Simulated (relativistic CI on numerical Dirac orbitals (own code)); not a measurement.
**Radial parameters of Pu⁴³⁺**

Calculated at this level of theory: Dirac-Coulomb-Breit CI, separate exchange-only KLI orbitals for each configuration, model QED (radiative potential, 1s self-energy scaled to tabulated hydrogen-like ionisation energies), unscaled Slater integrals (own radial code, finite nucleus).

Slater integrals F^k, G^k are unscaled and averaged over j, outside the closed core [Ar] 3d10 4p6 4d10; ζ comes from projecting the Hamiltonian with its Breit term on Σ l·s of the shell.

- 4s²4f⁵: F^2(4f,4f) = 355970, F^4(4f,4f) = 233120, F^6(4f,4f) = 170840, ζ(4f) = 36450 cm⁻¹; <r>(4f) = 0.2978, <r^2>(4f) = 0.1009 (bohr units).
- 4s²4f⁴5s: F^2(4f,4f) = 358440, F^4(4f,4f) = 234830, F^6(4f,4f) = 172130, ζ(4f) = 37034, G^3(4f,5s) = 46618 cm⁻¹; <r>(4f) = 0.296, <r^2>(4f) = 0.09972, <r>(5s) = 0.5328, <r^2>(5s) = 0.3171 (bohr units).
- 4s²4f⁴5p: F^2(4f,4f) = 358620, F^4(4f,4f) = 234960, F^6(4f,4f) = 172230, ζ(4f) = 37092, F^2(4f,5p) = 144630, G^2(4f,5p) = 40921, G^4(4f,5p) = 39803, ζ(5p) = 597730 cm⁻¹; <r>(4f) = 0.2959, <r^2>(4f) = 0.09964, <r>(5p) = 0.5646, <r^2>(5p) = 0.3577 (bohr units).

Averages of the first 8 configurations, taken without configuration mixing, which lowers the lowest level and can move excited configurations by several eV; other configurations of the list can lie among them:

```
Configuration  Parity  States  Average energy above the lowest level (eV)
       4s²4f⁵     odd    2002                                        55.7
     4s²4f⁴5s    even    2002                                       432.3
     4s²4f⁴5p     odd    6006                                       583.7
    4s²4f³5s²     odd     364                                       824.8
        4s4f⁶    even    6006                                      1191.3
   4s²4f³5s5p    even    4368                                       972.1
    4s²4f³5p²     odd    5460                                      1127.5
     4s²4f⁴6s    even    2002                                      1059.5
```

The calculation behind this needed 2.1 s of wall time on one thread (processor not recorded).
